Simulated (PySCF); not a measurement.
# A series of derivatives of N[SiH2][SiH2]C(F)F

Parent skeleton `[NH2:1][SiH2:2][SiH2:3][CH:4]([F:5])[F:6]`; one hydrogen on atom 4 is replaced by X. Hydrogens on one atom are averaged.

[PySCF: GIAO PBE0/pcSseg-1 shieldings; GFN2-xTB geometry; one conformer; no relativistic terms; no solvent; averaged over atoms made equivalent by symmetry, fast rotation or ring inversion]

Scale: ¹⁵N against NH3; TMS for ²⁹Si, ¹³C, ¹H; ¹⁹F vs CFCl3 (reference shieldings calculated alike).

Parent (X = H): N1 -1.9, Si2 -51.6, Si3 -78.9, C4 129.1, F5/F6 -138.6, H(Si2) 5.32, H(Si3) 3.93 ppm. Effects are Δδ = δ(X) − δ(H), positive for deshielding.

Known members:
```json
{"X": "cBu", "N1": "-0.8", "Si2": "-5.1", "Si3": "-1.6", "C4": "+9.5", "F5/F6": "+6.2", "H(Si2)": "-0.12", "H(Si3)": "-0.16"}
{"X": "ethynyl", "N1": "-0.2", "Si2": "+0.0", "Si3": "+19.4", "C4": "-4.6", "F5/F6": "+29.1", "H(Si2)": "-0.01", "H(Si3)": "+0.31"}
{"X": "CH2F", "N1": "+1.6", "Si2": "+2.6", "Si3": "+4.2", "C4": "+9.8", "F5/F6": "+18.9", "H(Si2)": "-0.12", "H(Si3)": "+0.12"}
{"X": "CN", "N1": "-1.0", "Si2": "-0.4", "Si3": "+24.0", "C4": "-8.4", "F5/F6": "+15.4", "H(Si2)": "+0.02", "H(Si3)": "+0.40"}
```

Four more derivatives gave (Δδ, ppm):
| compound | N1 | Si2 | Si3 | C4 | F5/F6 | H(Si2) | H(Si3) |
| --- | --- | --- | --- | --- | --- | --- | --- |
| 1 | +2.9 | +1.4 | -2.0 | +11.6 | +38.6 | -0.09 | -0.20 |
| 2 | +4.3 | +6.2 | +7.9 | +6.9 | +12.0 | -0.19 | +0.12 |
| 3 | +0.6 | +1.0 | +1.4 | +6.8 | +3.1 | +0.00 | -0.08 |
| 4 | +0.5 | +1.5 | +5.9 | +9.2 | +11.1 | -0.01 | +0.16 |

**Question.** Their substituents are CH2NH2, CH=NMe, cPr, iPr. Which is which?

**Answer.** 1: X = cPr (N[SiH2][SiH2]C(F)(F)C1CC1); 2: X = CH=NMe (C/N=C/C(F)(F)[SiH2][SiH2]N); 3: X = CH2NH2 (NCC(F)(F)[SiH2][SiH2]N); 4: X = iPr (CC(C)C(F)(F)[SiH2][SiH2]N).

Unscaled 19F shifts against computed CFCl3 carry errors that often reach 10 to 50 ppm. Experimental scales use liquid or dissolved standards, which lie at an offset from isolated NH3 (liquid NH3: subtract about 20 ppm).

Time and hardware: 9 timed runs behind this (PBE0/pcSseg-1 NMR shielding; inputs of 13 to 23 atoms) needed 24 to 90 s of wall time each (median 42 s), on one thread of various Arm Neoverse processors. The hosts were shared with other jobs.
